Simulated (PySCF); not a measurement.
## Distorted geometries of [OsO2(CN)2]2+

[OsO2(CN)2]2+ (singlet; a saddle point, relaxed within its symmetry). PySCF 2.14.0, RKS B3LYP, Os def2-SVP with ECP60, O def2-SVP, C def2-SVP, N def2-SVP; non-relativistic Hamiltonian with scalar-relativistic core potentials where named; density fitting; no spin-orbit coupling. Relaxed geometry:

```xyz
7

Os    0.3849    1.1946    0.0000
O     2.0173    1.4691    0.0000
O    -0.4466    2.6260    0.0000
C    -0.9713   -1.6862    0.0000
N    -0.4671   -0.6223    0.0000
C    -1.5558   -2.9141    0.0000
N    -2.0621   -3.9743    0.0000
```

Q: Order these distorted geometries by energy above the relaxed one, lowest first.
A.
```xyz
7

Os    0.4701    1.2963    0.2170
O     1.9124    1.2586    0.1038
O    -0.3649    2.6492   -0.1143
C    -1.0525   -1.6653    0.0731
N    -0.5590   -0.6544   -0.1217
C    -1.5335   -2.9557   -0.0269
N    -1.9734   -3.8359   -0.1310
```
B.
```xyz
7

Os    0.5444    1.1379    0.0060
O     2.0658    1.4226   -0.0049
O    -0.7099    2.6907   -0.1101
C    -0.8856   -1.6139    0.2111
N    -0.3938   -0.7520   -0.1731
C    -1.5921   -2.8104    0.0667
N    -2.1295   -3.9822    0.0042
```
C.
```xyz
7

Os    0.1476    1.2454   -0.1538
O     2.1072    1.3327    0.0357
O    -0.3527    2.6669    0.1765
C    -0.7190   -1.7231   -0.0145
N    -0.3936   -0.5526    0.0626
C    -1.7933   -2.8569   -0.1388
N    -2.0969   -4.0196    0.0323
```

A: C (3.72 eV), B (4.29 eV), A (5.68 eV).

Q: Which forces (eV/Å) act in the one that lies 3.72 eV up?

A: 
```
Os  12.31 -4.18 -1.50
O   -6.94 -0.58 -0.85
O   -3.83  7.17  1.98
C   -4.59  0.47 -0.13
N   -1.64 -6.16 -0.10
C    4.26 -0.10  1.23
N    0.41  3.37 -0.64
```
Forces carry noise of the integration grid, about 0.01 to 0.03 eV/Å.

On relaxing from the template, bonds within or between ligands changed, so the formula names the start rather than the bonding at the end.

Time and hardware: 4 timed runs behind this (inputs of 7 atoms) needed 4 s to 2.5 min of wall time each, on 2 threads of Arm Neoverse V2. The hosts were shared with other jobs.
